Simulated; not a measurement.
A set of 12 reactions (hydrogenolysis), with CCSD(T)/CBS values in kJ/mol:

| reaction | ΔE |
| --- | --- |
| `BC1(C)CC1` + H₂ → `CC1CC1` + BH₃ | 13.5 |
| `[SiH3]SB1BC1` + H₂ → `B1BC1` + `[SiH3]S` | 35.2 |
| `[CH3][Ge]([F])([F])[Cl]` + H₂ → `[F][GeH]([F])[Cl]` + CH₄ | -10.0 |
| `[OH][InH][CH2][SiH3]` + H₂ → `[OH][InH2]` + `C[SiH3]` | -19.8 |
| `C[C](=N)[SnH3]` + H₂ → `N=[CH][SnH3]` + CH₄ | -38.5 |
| `[CH3][Ge]([F])([F])[Cl]` + H₂ → `[CH3][GeH]([F])[F]` + HCl | 59.1 |
| `CCC(C)N` + H₂ → `CCCN` + CH₄ | -55.6 |
| `C[O][Sn]([F])([Cl])[N](C)C` + H₂ → `C[O][SnH]([F])[Cl]` + `CNC` | -14.0 |
| `[GeH3][Te][GeH3]` + H₂ → `[GeH3][TeH]` + GeH₄ | 52.4 |
| `C[Si](O)(S)Cl` + H₂ → `C[SiH](O)S` + HCl | 92.3 |
| `[BH2][GeH2][BH]N` + H₂ → BH₃ + `N[BH][GeH3]` | -19.1 |
| `CCC(C)(C)C(C)C` + H₂ → `CCC(C)(C)CC` + CH₄ | -70.0 |

Gas-phase electronic energies from the program, PBE0-D4/def2-TZVP geometries. CCSD(T)/CBS adds triple-zeta CCSD(T) − MP2 to the extrapolated MP2 energy (def2 sets, frozen cores). This one scheme is used for every species. DFT in def2-TZVPP. B3LYP here is the variant with VWN-RPA as its local correlation; programs differ in this. def2 core potentials past Kr. For Ge, In, Sn, Te outer-core shells are correlated without core-valence functions, which leaves a few kJ/mol of doubt a bond. Scalar relativity is left out up to krypton. Each species was taken in one conformer, which may not be the lowest. Close contacts that the SMILES don't draw, and that count in the energies: H···B 1.43 Å in `B1BC1`.

Task: Give the mean, mean absolute and largest difference (level minus CCSD(T)/CBS, kJ/mol) for: PBE-D4, r2SCAN-D4, PBE0-D4, B3LYP-D4, ωB97X-V, B2PLYP, PBE, r2SCAN, HF/def2-TZVPP, SCS-MP2/def2-TZVPP, CCSD/def2-TZVPP, CCSD(T)/def2-TZVPP, HF/def2-QZVPP, MP2/def2-QZVPP. (An estimate is asked.)

Result: the program gave:
```csv
level,mean,mean absolute,largest
PBE-D4,1.0,5.0,9.3
r2SCAN-D4,0.0,5.2,-9.6
PBE0-D4,-3.0,4.1,-15.2
B3LYP-D4,-4.1,5.1,-12.8
ωB97X-V,-5.6,5.8,-14.2
B2PLYP,-8.7,8.7,-15.5
PBE,-6.1,7.6,-21.2
r2SCAN,-2.0,5.6,-13.1
HF/def2-TZVPP,-28.0,28.0,-43.2
SCS-MP2/def2-TZVPP,-3.0,3.3,-9.4
CCSD/def2-TZVPP,-8.6,8.6,-12.7
CCSD(T)/def2-TZVPP,-3.1,3.2,-7.7
HF/def2-QZVPP,-28.2,28.2,-42.7
MP2/def2-QZVPP,5.8,5.9,11.0
```

The largest T1 diagnostic in the set is 0.017, for `[OH][InH2]` (customary mark 0.02).

CCSD(T)/CBS is a level of theory with its own doubt, and the functionals carry their triple-zeta basis error, so these figures describe this set and don't rank the functionals.

Wall-clock times of runs on species here (2 to 26 atoms): PBE-D4/def2-TZVPP single point (31 runs), 0.1 to 6.5 s each on 2 to 6 threads, plus one NVIDIA H100 GPU for 3 of the runs; r2SCAN-D4/def2-TZVPP single point (31 runs), 0.2 to 28 s each on 2 to 6 threads, plus one NVIDIA H100 GPU for 3 of the runs; PBE0-D4/def2-TZVP relaxation (31 runs), 0.15 to 91 s each on 2 to 6 threads, plus one NVIDIA H100 GPU for 3 of the runs; PBE0-D4/def2-TZVP vibrational analysis (24 runs), 0.15 s to 4 min each on 2 to 4 threads. They ran on various AMD EPYC, Arm Neoverse and Intel Xeon processors (where recorded). Some hosts and some GPUs were shared with other jobs. The program was a development build.
